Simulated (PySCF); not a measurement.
C2H8AlO (SMILES [CH3][Al+]([CH3])<-[OH2]), charge +1, singlet, at a GFN2-xTB geometry (such geometries of metal compounds can be far from the true shape). Base run: CAMB3LYP/6-31G, TDA in PySCF.

The PySCF input:
```python
from pyscf import gto, scf, dft, tdscf

mol = gto.Mole()
mol.atom = '''
    Al    0.21674649   -0.17992725    0.17134760
    C     1.81675007    0.05028676   -0.95117038
    H     2.67631275   -0.48871105   -0.53904501
    H     2.11411752    1.10390495   -1.03650805
    H     1.66452253   -0.32754780   -1.97091988
    C    -0.93253906   -0.78429477    1.65017796
    H    -1.78713503   -1.37534216    1.29500204
    H    -1.33754004    0.05611060    2.22941387
    H    -0.38090694   -1.41676879    2.35366396
    O    -1.03315708    0.85765226   -0.81675597
    H    -0.84426314    1.33489551   -1.63874571
    H    -1.96282140    0.99534299   -0.58037770
'''
mol.basis = '6-31g'
mol.charge = 1
mol.verbose = 4
mol.build()

mf = dft.RKS(mol)
mf.xc = 'camb3lyp'
mf.kernel()
td = mf.TDA()
td.nstates = 5
td.kernel()
td.analyze()
```

Each row names what was changed in the base input (with any setting that the change needs).

| change | first excitation (eV) | oscillator strength of the first | second (eV) | core-seconds (rough) |
|---|---|---|---|---|
| base | 6.15 | 0.000 | 7.50 | 70 |
| states = triplets | ___ | - | ___ | 60 |
| guess vectors = 13 for 5 states | 6.15 | 0.000 | 7.50 | 60 |
| response = full linear response | 6.13 | 0.000 | 7.49 | 100 |
| functional = pbe0 | ___ | 0.000 | ___ | 40 |
| functional = lc_wpbe | ___ | 0.000 | ___ | 60 |
| nstates = 10 | 6.15 | 0.000 | 7.50 | 80 |
| nstates = 15 | 6.15 | 0.000 | 7.50 | 90 |
| conv_tol = 1e-3 | 6.15 | 0.000 | 7.50 | 60 |
| functional = blyp | 5.60 | 0.000 | 6.00 | 30 |
| functional = m062x | 5.96 | 0.000 | 7.49 | 100 |

Q: Some entries are withheld; supply them.

A: 
- states = triplets, first excitation (eV): 5.81
- states = triplets, second (eV): 6.22
- functional = pbe0, first excitation (eV): 6.09
- functional = pbe0, second (eV): 7.20
- functional = lc_wpbe, first excitation (eV): 6.52
- functional = lc_wpbe, second (eV): 8.23

An iterative solver can miss low states, so a row lists the states that it found.
